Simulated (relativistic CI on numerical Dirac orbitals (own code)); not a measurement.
**Inner-shell lines of Rn75+**

Method of calculation: Dirac-Coulomb-Breit CI, KLI orbitals optimised for each configuration, QED by a radiative potential, unscaled Slater integrals (own radial code, finite nucleus).

CI space (outside the closed core 2s2 2p6): 1s²3s, 1s3s3p, 1s3s4p, 1s3p², 1s²3p, 1s3p4p. Levels of other configurations are missing.

The table holds the strongest lines. The upper levels have an inner-shell vacancy. Auger decay, open to those above the ionisation limit, is not computed, and radiative decays to configurations outside the model are missing too. Absolute energies can be off by a few tenths of a per cent, so close lines can change order. LS names give the leading component, which can be well under half, for lower levels too. Brackets number the levels in order of energy.

| E (eV) | Upper | Lower | A (s⁻¹) | gA (s⁻¹) |
| --- | --- | --- | --- | --- |
| 95571.8 | 1s3s3p ⁴P°1/2 [4] | 1s²3s ²S1/2 [1] | 2.32e+15 | 4.63e+15 |
| 95579.1 | 1s3s3p ⁴P°3/2 [5] | 1s²3s ²S1/2 [1] | 4.41e+15 | 1.76e+16 |
| 95584.4 | 1s3p² ⁴P1/2 [7] | 1s²3p ²P°1/2 [2] | 6.91e+15 | 1.38e+16 |
| 95593.6 | 1s3p² ⁴P3/2 [12] | 1s²3p ²P°3/2 [3] | 3.55e+15 | 1.42e+16 |
| 95598.4 | 1s3p² ²D5/2 [13] | 1s²3p ²P°3/2 [3] | 4.58e+15 | 2.75e+16 |
| 95602.3 | 1s3p² ²P1/2 [14] | 1s²3p ²P°3/2 [3] | 4.63e+15 | 9.27e+15 |
| 95624.9 | 1s3p² ²D3/2 [15] | 1s²3p ²P°3/2 [3] | 1.16e+15 | 4.62e+15 |
| 95634.2 | 1s3s3p ²P°1/2 [6] | 1s²3s ²S1/2 [1] | 2.63e+15 | 5.26e+15 |
| 96364.4 | 1s3p² ⁴P3/2 [12] | 1s²3p ²P°1/2 [2] | 1.51e+15 | 6.02e+15 |
| 96373.1 | 1s3p² ²P1/2 [14] | 1s²3p ²P°1/2 [2] | 9.59e+15 | 1.92e+16 |
| 96390.3 | 1s3s3p ²P°3/2 [9] | 1s²3s ²S1/2 [1] | 9.01e+15 | 3.60e+16 |
| 96395.7 | 1s3p² ²D3/2 [15] | 1s²3p ²P°1/2 [2] | 7.98e+15 | 3.19e+16 |
| 96396.1 | 1s3p² ⁴P5/2 [16] | 1s²3p ²P°3/2 [3] | 2.47e+15 | 1.48e+16 |
| 96415.5 | 1s3p² ²P3/2 [17] | 1s²3p ²P°3/2 [3] | 1.42e+16 | 5.69e+16 |
| 96420.1 | 1s3s3p ²P°1/2 [10] | 1s²3s ²S1/2 [1] | 9.16e+15 | 1.83e+16 |
| 96430.8 | 1s3p² ²S1/2 [18] | 1s²3p ²P°3/2 [3] | 7.17e+15 | 1.43e+16 |
| 96437.1 | 1s3s3p ²P°3/2 [11] | 1s²3s ²S1/2 [1] | 6.78e+14 | 2.71e+15 |
| 100224.0 | 1s3p4p ⁴D3/2 [22] | 1s²3p ²P°1/2 [2] | 1.74e+15 | 6.94e+15 |
| 100255.4 | 1s3p4p ⁴P1/2 [24] | 1s²3p ²P°1/2 [2] | 1.72e+15 | 3.44e+15 |
| 100256.5 | 1s3s4p ⁴P°3/2 [19] | 1s²3s ²S1/2 [1] | 1.72e+15 | 6.87e+15 |
| 100268.2 | 1s3p4p ²D5/2 [33] | 1s²3p ²P°3/2 [3] | 1.72e+15 | 1.03e+16 |
| 100270.1 | 1s3p4p ⁴P3/2 [34] | 1s²3p ²P°3/2 [3] | 1.08e+15 | 4.31e+15 |
| 100282.1 | 1s3p4p ²P1/2 [35] | 1s²3p ²P°3/2 [3] | 1.69e+15 | 3.38e+15 |
| 100287.2 | 1s3p4p ²D3/2 [36] | 1s²3p ²P°3/2 [3] | 7.38e+14 | 2.95e+15 |
| 100561.5 | 1s3p4p ²P3/2 [30] | 1s²3p ²P°1/2 [2] | 1.61e+15 | 6.46e+15 |
| 100564.2 | 1s3p4p ²P1/2 [31] | 1s²3p ²P°1/2 [2] | 3.93e+15 | 7.86e+15 |
| 100579.9 | 1s3p4p ²D3/2 [32] | 1s²3p ²P°1/2 [2] | 2.31e+15 | 9.25e+15 |
| 100586.0 | 1s3s4p ²P°3/2 [26] | 1s²3s ²S1/2 [1] | 2.39e+15 | 9.58e+15 |
| 100589.3 | 1s3p4p ²P3/2 [38] | 1s²3p ²P°3/2 [3] | 1.51e+15 | 6.04e+15 |
| 100590.2 | 1s3s4p ²P°1/2 [27] | 1s²3s ²S1/2 [1] | 3.87e+15 | 7.74e+15 |
| 100597.6 | 1s3p4p ²P1/2 [39] | 1s²3p ²P°3/2 [3] | 3.13e+15 | 6.27e+15 |
| 100599.0 | 1s3p4p ²D5/2 [40] | 1s²3p ²P°3/2 [3] | 2.63e+15 | 1.58e+16 |
| 100605.6 | 1s3p4p ²D5/2 [41] | 1s²3p ²P°3/2 [3] | 1.29e+15 | 7.76e+15 |
| 100615.5 | 1s3p4p ²P3/2 [42] | 1s²3p ²P°3/2 [3] | 2.37e+15 | 9.48e+15 |
| 100633.5 | 1s3s4p ²P°3/2 [28] | 1s²3s ²S1/2 [1] | 1.50e+15 | 6.00e+15 |

The calculation behind this took 0.27 s of wall time on one thread (processor not recorded).
